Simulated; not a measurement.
```xyz
13

C    -0.932   -0.903   -0.724
C     0.158   -0.400    0.213
C    -0.435    0.422    1.350
In    1.632    0.778   -0.880
H    -1.687   -1.479   -0.172
H    -1.459   -0.077   -1.213
H    -0.543   -1.556   -1.510
H     0.687   -1.259    0.637
H    -0.936    1.323    0.981
H     0.318    0.739    2.079
H    -1.189   -0.157    1.899
H     3.323    0.404   -0.902
H     1.062    2.164   -1.758
```

Total charge 0; spin multiplicity 1. In: def2 effective core potential.

Task: List the PBE/def2-TZVPP orbital energies in eV (the Gaussian-basis code of the program). (An estimate is asked.)

Result: Computed: Occupied: -268.93, -268.74, -268.71, -121.54, -79.35, -78.98, -78.95, -19.42, -18.53, -18.36, -18.35, -18.24, -18.10, -16.84, -13.90, -11.08, -10.84, -9.79, -9.49, -9.25, -8.24, -8.09, -6.67, -5.69. Lowest empty: -2.31, -0.53, 0.40, 0.71, 0.93, 1.45, 1.68, 1.98.
